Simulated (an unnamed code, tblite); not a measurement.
Removing and adding an electron: methyldiphenylsulfonium hydroxide, `C[S+](c1ccccc1)c1ccccc1.[OH-]`. Total charge 0; singlet. Geometry: PBE0-D4/def2-SVP. The unnamed code, gas phase; energy differences of separate SCF runs; the oxidised species was run as a doublet alone; the reduced species was run as a doublet alone.

Cartesian coordinates in Å:
```
C 2.515 0.109 -0.713
S 1.397 -0.782 0.396
C 0.568 0.866 0.930
C -0.135 1.737 0.093
C -0.641 2.933 0.594
C -0.454 3.265 1.938
C 0.242 2.398 2.777
C 0.753 1.201 2.269
C -0.094 -1.299 -0.475
C -1.307 -1.258 0.211
C -2.472 -1.678 -0.428
C -2.429 -2.107 -1.754
C -1.210 -2.145 -2.430
C -0.034 -1.761 -1.789
H 1.985 0.324 -1.650
H 3.363 -0.559 -0.885
H 2.794 1.048 -0.220
H -0.304 1.474 -0.957
H -1.190 3.612 -0.064
H -0.856 4.202 2.331
H 0.387 2.652 3.830
H 1.302 0.514 2.921
H -1.347 -0.889 1.238
H -3.420 -1.658 0.114
H -3.345 -2.423 -2.257
H -1.167 -2.495 -3.464
H 0.940 -1.868 -2.266
O 2.279 -2.328 -0.367
H 1.880 -3.086 0.078
```

The xTB rows come from tblite. HOMO above LUMO, or a gap near zero within one spin, warns that the state may not be the lowest or that an electron is smeared out.

Task: Estimate orbital energies and vertical ionisation energies and electron affinities at: GFN1-xTB; GFN2-xTB; PBE-D4/def2-SVP; PBE0-D4/def2-SVP.

Result: 
```
           level  −HOMO (eV)  vertical IE (eV)  −LUMO (eV)  vertical EA (eV)  HOMO–LUMO gap (eV)  IE − EA (eV)                                                                   remarks
        GFN1-xTB       10.84             13.40        7.62              5.29                3.22          8.12                                                                         –
        GFN2-xTB        9.64             12.18        6.70              4.34                2.94          7.84                                                                         –
 PBE-D4/def2-SVP        4.48              7.21        1.46             -0.59                3.01          7.80  HOMO above zero (-1 doublet), gap within one spin near zero (-1 doublet)
PBE0-D4/def2-SVP        5.80              7.42        0.63             -0.79                5.16          8.21                                              HOMO above zero (-1 doublet)
```

Relaxing the reduced species (PBE0-D4/def2-SVP) changes its energy by -1.08 eV at PBE0-D4/def2-SVP, so the adiabatic electron affinity to this nearest minimum is 0.30 eV. On the way the bond C1–H16 breaks and the bond S2–O28 breaks and H16–O28 forms. At PBE-D4/def2-SVP it is 0.34 eV. The highest occupied level of the relaxed charge -1 doublet lies above zero (up to 1.17 eV). By energy differences its removal costs 0.30 eV (each at its own geometry, to the charge 0 singlet, at PBE0-D4/def2-SVP); self-interaction error and the lack of diffuse functions both raise the level.     A HOMO above zero means that the electron is unbound at that level or that self-interaction error raises the level; the energy of removing that electron tells which. Raw xTB energy differences between charge states are shifted by several eV; the methods need an empirical correction for them. Sets without diffuse functions give affinities that are too small. A negative affinity means that the extra electron isn't bound; its size then hangs on the basis.

Wall times with 29 atoms in the input: PBE-D4/def2-SVP single point in the unnamed code (3 runs), 7.5 to 47 s each on 4 threads; PBE0-D4/def2-SVP single point in the unnamed code (4 runs), 16 to 68 s each on 4 threads. They ran on Arm Neoverse V2. Each time covers all that its run computed. The hosts were shared, and the unnamed code was a development build.
